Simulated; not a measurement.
Consider the redistribution: `[OH][GeH2][SiH2]S` + `COBF` → `[OH][GeH2][SiH3]` + `COB(F)S`.

Isolated molecules relaxed with PBE0-D4/def2-TZVP; ΔE leaves out vibrations. CBS: MP2 limit from def2 TZ/QZ plus the TZ coupled-cluster correction, frozen cores. This one scheme is used for every species. For Ge outer-core shells are correlated without core-valence functions, which leaves a few kJ/mol of doubt a bond. Scalar relativity is left out up to krypton. One conformer a species, not always the lowest.

```json
{"species": "`[OH][GeH2][SiH2]S`", "CCSD(T)/CBS(def2) energy (Eh)": "-2841.79522"}
{"species": "`COBF`", "CCSD(T)/CBS(def2) energy (Eh)": "-240.31409"}
{"species": "`[OH][GeH2][SiH3]`", "CCSD(T)/CBS(def2) energy (Eh)": "-2443.98216"}
{"species": "`COB(F)S`", "CCSD(T)/CBS(def2) energy (Eh)": "-638.12533"}
```

**Question.** Work out ΔE.

**Answer.** ΔE = (-2443.98216) + (-638.12533) − (-2841.79522) − (-240.31409) = 0.00182 Eh = +1.1 kcal/mol.

Largest T1 diagnostic among the species: 0.013.

The D4 term adds +1.0 kcal/mol with B3LYP and +0.5 kcal/mol with PBE0; it sums over pairs of atoms, weighted by their polarisabilities, and B3LYP, whose exchange is more repulsive, gets the larger term.

B3LYP here is the variant with VWN-RPA as its local correlation; programs differ in this.

Wall-clock times of runs on species here (8 to 10 atoms): PBE0-D4/def2-TZVP relaxation (4 runs), 14 to 58 s each on 2 to 4 threads, plus one NVIDIA H100 GPU for one of the runs; PBE0-D4/def2-TZVP vibrational analysis (2 runs), 64 s to 1.7 min each on 2 threads. They ran on AMD EPYC 7R13 or AMD EPYC 7R43 (where recorded). Some hosts and some GPUs were shared, and the program was a development build.
